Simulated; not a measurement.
A set of 12 reactions (substitution), with CCSD(T)/CBS values in kJ/mol:

```
                                                              reaction     ΔE
 `C[SiH2]N(C)[SiH3]` + `S[SiH2]BCl` → `CS[SiH2]BCl` + `C[SiH2]N[SiH3]`  -29.2
                               `N=C(N)Br` + H₂Te → `N=C(N)[TeH]` + HBr  -31.1
                `C[Si@H](F)[C@@H](F)Cl` + H–F → `FC(F)Cl` + `C[SiH2]F`   41.8
                                   `FCNCF` + `CNBO` → `CNBOCF` + `NCF`   17.5
      `COC1(F)C=C1` + `[NH2][Mg][SH]` → `C[S][Mg][NH2]` + `OC1(F)C=C1`  -10.8
                                 `O=COCO` + `CNC` → `CN(C)CO` + `O=CO`  -14.3
                     `C/N=C/N[SiH3]` + `BCO` → `BCO/C=N/C` + `N[SiH3]`    5.8
       `CC(C)(C)[O][Ge][Cl]` + `B1CN1` → `CN1BC1` + `CC(C)[O][Ge][Cl]`   31.1
                                 `C#CC(=O)O` + H₂S → `C#CC(=O)S` + H₂O   22.0
                           `CCCC(=O)OC` + `OBO` → `COBO` + `CCC(=O)OC`   54.7
           `FC(F)(F)Cc1ccccc1` + `OBCl` → `FC(F)(F)OBCl` + `Cc1ccccc1`   41.2
`CC(F)(S)S` + `[CH3][Al]([SH])[Cl]` → `C[S][Al]([CH3])[Cl]` + `FC(S)S`   39.8
```

Calculated with an electronic-structure code (gas phase, PBE0-D4/def2-TZVP geometries, no zero-point term in ΔE). CBS: MP2 limit from def2 TZ/QZ plus the TZ coupled-cluster correction, frozen cores. This one scheme is used for every species. Double bonds are as drawn, so ΔE can hold a change between cis and trans. DFT in def2-TZVPP. B3LYP here is the variant with VWN-RPA as its local correlation; programs differ in this. def2 core potentials past Kr. For Br, Ge, Mg, Te outer-core shells are correlated without core-valence functions, which leaves a few kJ/mol of doubt a bond. Scalar relativity is left out up to krypton. One conformer a species, not always the lowest. Close contacts that the SMILES don't draw, and that count in the energies: O···B 1.68 Å in `BCO`.

(1) Give the mean, mean absolute and largest difference (level minus CCSD(T)/CBS, kJ/mol) for: PBE-D4, PBE0-D4, B3LYP-D4, ωB97X-V, B2PLYP, r2SCAN, PBE0, B3LYP, HF/def2-TZVPP, CCSD/def2-TZVPP, CCSD(T)/def2-TZVPP, HF/def2-QZVPP, SCS-MP2/def2-QZVPP, CCSD/CBS(def2). (Estimate.)

The largest T1 diagnostic in the set is 0.017, for `C#CC(=O)S` (customary mark 0.02).

CCSD(T)/CBS is a level of theory with its own doubt, and the functionals carry their triple-zeta basis error, so these figures describe this set and don't rank the functionals.

Answers

(1) The calculation gave: 
```csv
level,mean,mean absolute,largest
PBE-D4,-1.9,5.2,-11.3
PBE0-D4,-1.1,4.5,-10.8
B3LYP-D4,-2.4,5.5,-10.9
ωB97X-V,-0.3,6.2,-16.7
B2PLYP,-2.3,5.5,-16.1
r2SCAN,-1.8,5.0,-19.1
PBE0,-2.1,6.3,-17.8
B3LYP,-4.2,8.9,-23.3
HF/def2-TZVPP,-5.3,16.6,-37.6
CCSD/def2-TZVPP,0.3,4.8,11.2
CCSD(T)/def2-TZVPP,0.6,3.4,-8.8
HF/def2-QZVPP,-5.5,16.7,-38.2
SCS-MP2/def2-QZVPP,-0.7,1.2,-4.5
CCSD/CBS(def2),-0.3,1.8,-5.6
```

Wall-clock times of runs on species here (2 to 18 atoms): PBE-D4/def2-TZVPP single point (48 runs), 0.2 to 12 s each on 2 to 4 threads, plus one NVIDIA H100 GPU for 6 of the runs; wB97X-V/def2-TZVPP single point (48 runs), 0.4 to 17 s each on 2 to 4 threads, plus one NVIDIA H100 GPU for 6 of the runs; CCSD(T)/def2-QZVPP single point (10 runs), 0.75 s to 8.6 min each on 2 to 4 threads, plus one NVIDIA H100 GPU for one of the runs; PBE0-D4/def2-TZVP vibrational analysis (35 runs), 0.8 s to 4.2 min each on 2 to 4 threads, plus one NVIDIA H100 GPU for 4 of the runs. They ran on various AMD EPYC, Arm Neoverse and Intel Xeon processors (where recorded). Some hosts and some GPUs were shared with other jobs. The program was a development build.
